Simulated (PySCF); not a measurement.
**The third ionisation energy along group 16**

Calculated with PySCF 2.14 from differences of total energies of unrestricted determinants, without spin-orbit coupling. Values in eV. The last column holds reference values (NIST; (s) semi-empirical, (t) theoretical, else measured). Unmarked ones compare directly (S terms, centres of terms, or small fine structure); those marked * lie between the lowest fine-structure levels and include a spin-orbit shift.

```json
{"element": "O (aug-cc-pVQZ-DK, spin-free X2C)", "configurations": "[He] 2s2 2p2 → [He] 2s2 2p1", "UHF": "54.603", "MP2 (valence)": "55.035", "SCS-MP2 (valence)": "54.882", "CCSD (valence)": "54.816", "CCSD(T) (valence)": "54.828", "PBE": "55.261", "reference": "54.936 (s) *"}
{"element": "S (aug-cc-pVQZ-DK, spin-free X2C)", "configurations": "[Ne] 3s2 3p2 → [Ne] 3s2 3p1", "UHF": "34.152", "MP2 (valence)": "34.673", "SCS-MP2 (valence)": "34.578", "CCSD (valence)": "34.704", "CCSD(T) (valence)": "34.741", "PBE": "34.829", "reference": "34.86 ± 0.04 (s) *"}
{"element": "Se (aug-cc-pVQZ-DK, spin-free X2C)", "configurations": "[Ar] 3d10 4s2 4p2 → [Ar] 3d10 4s2 4p1", "UHF": "30.997", "MP2 (valence)": "31.428", "SCS-MP2 (valence)": "31.352", "CCSD (valence)": "31.453", "CCSD(T) (valence)": "31.479", "PBE": "31.562", "reference": "31.697 ± 0.019 *"}
{"element": "Te (aug-cc-pVQZ-DK3, spin-free X2C)", "configurations": "[Kr] 4d10 5s2 5p2 → [Kr] 4d10 5s2 5p1", "UHF": "26.959", "MP2 (valence)": "27.326", "SCS-MP2 (valence)": "27.263", "CCSD (valence)": "27.355", "CCSD(T) (valence)": "27.378", "PBE": "27.483", "reference": "27.84 ± 0.04 *"}
{"element": "Po (aug-cc-pVQZ-DK3, spin-free X2C)", "configurations": "[Xe] 4f14 5d10 6s2 6p2 → [Xe] 4f14 5d10 6s2 6p1", "UHF": "25.628", "MP2 (valence)": "25.940", "SCS-MP2 (valence)": "25.883", "CCSD (valence)": "25.972", "CCSD(T) (valence)": "25.988", "PBE": "n/a", "reference": "27.3 ± 0.7 (s) *"}
```

For Po a determinant mixes LS terms or the coupling is close to jj, so these rows are model values.

"Valence" correlates the outer s and p shells and, in groups 3 to 12 and the f block, the outer d or f shell, open or full, or the next shell where the ion has no valence electron left; the wider scheme adds the next inner shell.
